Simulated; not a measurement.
## A series of barriers

Four-centre ligand exchange: in every member these bonds form or tighten: Al–N, C–H; these break or loosen: Al–C, H–N. Only the spectator groups change.

Gas-phase electronic energies, without zero-point energy, by CCSD(T) at an estimated basis limit (MP2 extrapolated from triple and quadruple zeta, plus CCSD(T) − MP2 in triple zeta); the program, def2-TZVPP and QZVPP, frozen cores, on PBE0-D4/def2-TZVP structures. Extrapolation: Hartree–Fock as exp(−7.88 √X), correlation as X^−2.97. All energies, in kcal/mol, count from the separated reactants, without counterpoise correction; the start and end structures are the complexes reached by relaxing down from the saddle, and deeper ones may exist. Brackets give SMILES, or, where every atom is bracketed, only which atoms are joined. Steps whose reference was doubtful or whose search ended elsewhere are left out.

| reactants | products | start structure | saddle | end structure | saddle by PBE0-D4/TZ |
| --- | --- | --- | --- | --- | --- |
| CH₅Al ([CH3][AlH2]) + NH₃ | AlNH₄ ([NH2][AlH2]) + CH₄ | -28.26 | 5.50 | -26.97 | 1.31 |
| CH₅Al ([CH3][AlH2]) + CH₅N ([CH3][NH2]) | CH₆AlN ([CH3][NH][AlH2]) + CH₄ | -31.78 | 4.05 | -27.13 | 0.26 |
| C₂H₆AlCl ([CH3][Al]([CH3])[Cl]) + NH₃ | CH₅AlClN ([CH3][Al]([NH2])[Cl]) + CH₄ | -29.60 | 6.10 | -25.69 | 2.10 |
| C₂H₇AlO ([CH3][Al]([CH3])[OH]) + NH₃ | CH₆AlNO ([CH3][Al]([NH2])[OH]) + CH₄ | -25.45 | ? | -24.81 | 4.26 |
| C₂H₁₂AlNSi₂ ([CH3][Al]([CH3])[N]([SiH3])[SiH3]) + NH₃ | CH₁₁AlN₂Si₂ ([CH3][Al]([NH2])[N]([SiH3])[SiH3]) + CH₄ | -26.98 | 8.05 | -25.40 | 3.51 |

What is the height of the saddle for C₂H₇AlO ([CH3][Al]([CH3])[OH]) + NH₃? (Judge from chemistry; the value comes from the calculation.)

The calculation gives: 8.25 kcal/mol relative to the separated reactants, the highest of the series; above its start structure the barrier is 8.25 − (-25.45) ≈ 33.70 kcal/mol.

How do the PBE0-D4 saddles lie against the coupled-cluster estimate?

All lower, by 3.79 to 4.54 kcal/mol.

T1 diagnostic: at most 0.012.

For scale, one of the runs: CCSD(T)/def2-TZVPP, 460 basis functions, launched by `dft run in.yaml --threads 4 --pin off --events-out ev --progress --plain --max-ram 63488MiB --backend cuda --devices 0, --max-vram 37GiB`. The run took 34 s on 4 CPU threads of an AMD EPYC 7R13 and a share of one NVIDIA H100 (shared host), with 1.2 GiB of host memory at its peak.
